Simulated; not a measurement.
Basis-set extrapolation for C$_{2}$H$_{8}$AlClSi, SMILES `[SiH3][AlH][CH2]CCl` (PBE0-D4/def2-TZVP geometry, frozen core). Multiplicity 1, RHF reference.

```csv
,def2-TZVPP,def2-QZVPP
HF,-1070.788852,-1070.821305
MP2 correlation,-0.744710,-0.801336
CCSD(T) correlation,-0.850441,not run
```

Energies in hartree. Use E(X) = E(∞) + A·exp(−7.88·√X) for Hartree–Fock and E(X) = E(∞) + B·X^(−2.97) for correlation, with X = 3 and 4, and add CCSD(T) minus MP2 of the smaller set to the MP2 limit.

Q: What is the CCSD(T) energy at the basis-set limit?

A: HF limit: -1070.821305 + (-0.032453) × 0.13774 = -1070.82578. MP2 limit: -0.801336 + (-0.056626) × 0.74074 = -0.84328. Higher-order term: -0.850441 − (-0.744710) = -0.10573. Total: -1071.77479 hartree, 85.0 kcal/mol below CCSD(T)/def2-TZVPP.

Wall times of runs on this molecule (13 atoms): PBE0-D4/def2-TZVPP single point, 4.9 s; CCSD(T)/def2-TZVPP single point, 4.8 min. They ran on 4 threads of Arm Neoverse V1. The hosts were shared, and the program was a development build.
